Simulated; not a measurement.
Program: an electronic-structure code.

Input:

```yaml
crystal:
  periodic: [false, false, false]
  atoms:
    - { symbol: "N", position_ang: [-1.962536, 2.039295, 1.64033] }
    - { symbol: Al, position_ang: [-0.923033, 0.899318, 0.898683] }
    - { symbol: C, position_ang: [-0.446354, -0.996748, 0.937054] }
    - { symbol: Al, position_ang: [0.482109, -0.105972, -0.452634] }
    - { symbol: Si, position_ang: [1.862069, -0.70641, -2.14688] }
    - { symbol: H, position_ang: [-1.904212, 3.00564, 1.336222] }
    - { symbol: H, position_ang: [-2.723374, 1.920717, 2.353564] }
    - { symbol: H, position_ang: [0.161577, -1.42271, 1.722988] }
    - { symbol: H, position_ang: [-1.099812, -1.764116, 0.59525] }
    - { symbol: H, position_ang: [2.022435, 0.439033, -3.003457] }
    - { symbol: H, position_ang: [1.394245, -1.769704, -2.976321] }
    - { symbol: H, position_ang: [3.255135, -0.929413, -1.796906] }
basis:
  gaussian: { orbitals: STO-3G }
hamiltonian:
  xc: cam_b3lyp
md:
  timestep: -0.5
  n_steps: 25
  ensemble: nvt_langevin
  temperature: 300.0
  initial_velocities: maxwell_boltzmann
  seed: 929541
  friction: 0.005
scf:
  lower_state_search: "off"
```

Command:

```bash
$ dft run input.yaml --threads 1 --pin off --max-ram 2048MiB --backend cpu --events-out ev --progress --plain --runs-dir out
```

**Question.** What happens when this is run?

**Answer.** The input was rejected before any iteration.

```
Error: invalid value for `md.timestep`: must be finite and > 0; got -0.5 fs
```

Cost: the CAM-B3LYP/STO-3G dynamics run behind this (12 atoms in its input) lasted 0.03 s of wall time on one thread of Arm Neoverse V1. The host was shared, and the program was a development build.
